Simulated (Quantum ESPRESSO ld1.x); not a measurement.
Species: the lawrencium ion Lr3+. Configuration: [Rn] 5f12 6d2 (not the ground configuration). All-electron calculation, Dirac Kohn-Sham, LDA (Slater exchange, VWN5 correlation), spin-unpolarised, spherical densities, point nucleus; open shells fill j = l - 1/2 first. Program: ld1.x of Quantum ESPRESSO 7.5.

Spin-orbit splittings of the eigenvalues, e(l+1/2) - e(l-1/2), with zeta = 2 splitting/(2l+1) and mean radii in bohr:

| shell | occ. | splitting (eV) | zeta (eV) | <r> j=l-1/2 | <r> j=l+1/2 |
|---|---|---|---|---|---|
| 2p | 6 | 6839 | 4559 | 0.03732 | 0.04919 |
| 3p | 6 | 1622 | 1081 | 0.1149 | 0.1361 |
| 3d | 10 | 303.3 | 121.3 | 0.1166 | 0.1226 |
| 4p | 6 | 446.5 | 297.7 | 0.2620 | 0.3021 |
| 4d | 10 | 77.56 | 31.02 | 0.2948 | 0.3061 |
| 4f | 14 | 21.93 | 6.267 | 0.2873 | 0.2926 |
| 5p | 6 | 119.7 | 79.81 | 0.5488 | 0.6316 |
| 5d | 10 | 17.58 | 7.032 | 0.6836 | 0.7109 |
| 5f | 12 | 2.893 | 0.8266 | 0.9273 | 0.9530 |
| 6p | 6 | 20.59 | 13.72 | 1.261 | 1.507 |
| 6d | 2 | 1.552 | 0.6208 | 2.045 | 2.146 |

The run behind this took 1 s on one thread (processor not recorded).
